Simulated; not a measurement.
Reactions of CH₇NOSi (`NC[SiH2]O`).

Program: an electronic-structure code. Geometries: PBE0-D4/def2-TZVP. ΔE: electronic, gas phase. CCSD(T)/CBS is the MP2 limit (def2-TZVPP, def2-QZVPP) plus CCSD(T) − MP2 in def2-TZVPP, frozen cores. This one scheme is used for every species. For Ga, Ge, Ti outer-core shells are correlated without core-valence functions, which leaves a few kJ/mol of doubt a bond. Scalar relativity is left out up to krypton. One conformer a species, not always the lowest.

```
                                                                            reaction  CCSD(T)/CBS(def2) (kJ/mol)
      `NC[SiH2]O` + `[NH2][Ti]([F])([F])[F]` → `NC[SiH2]N` + `[OH][Ti]([F])([F])[F]`                          -6
`NC[SiH2]O` + `[F][Ge]([F])([F])[GeH3]` → `NC[SiH2][GeH3]` + `[OH][Ge]([F])([F])[F]`                          85
                               `NC[SiH2]O` + `CCOB(C)Cl` → `CB(Cl)[SiH2]O` + `CCOCN`                         210
                                `NC[SiH2]O` + `CC(C)(O)F` → `NC[SiH](O)O` + `CC(C)F`                        -146
                                                     `NC[SiH2]O` → CH₃NH₂ + `O[SiH]`                         181
                            `NC[SiH2]O` + `[NH2][AlH2]` → `NC[SiH2][NH][AlH2]` + H₂O                           ?
                                                           `NC[SiH2]O` → `CN[SiH2]O`                           ?
                          `NC[SiH2]O` + `[OH][GaH2]` → `N[CH2][GaH][OH]` + `O[SiH3]`                          24
                         `NC[SiH2]O` + `OC[NH][AlH2]` → `NC[SiH2][NH][AlH2]` + `OCO`                           ?
                                           `NC[SiH2]O` + CH₃NH₂ → `CN[SiH2]CN` + H₂O                          44
```

Problem. Fill in the missing values. (Best estimate.)

Solution. The calculation gave: `NC[SiH2]O` + `[NH2][AlH2]` → `NC[SiH2][NH][AlH2]` + H₂O: +36.8 kJ/mol; `NC[SiH2]O` → `CN[SiH2]O`: -71.3 kJ/mol; `NC[SiH2]O` + `OC[NH][AlH2]` → `NC[SiH2][NH][AlH2]` + `OCO`: +41.1 kJ/mol.

Largest T1 diagnostic: 0.024, for `[NH2][Ti]([F])([F])[F]`.

Wall times of runs on species here (3 to 15 atoms): PBE0-D4/def2-TZVPP single point (25 runs), 0.2 to 4.8 s each on 2 to 4 threads, plus one NVIDIA H100 GPU for one of the runs; CCSD(T)/def2-TZVPP single point (25 runs), 0.3 s to 20 min each on 2 to 4 threads, plus one NVIDIA H100 GPU for one of the runs. They ran on various AMD EPYC and Arm Neoverse processors (where recorded). Some hosts and some GPUs were shared, and the program was a development build.
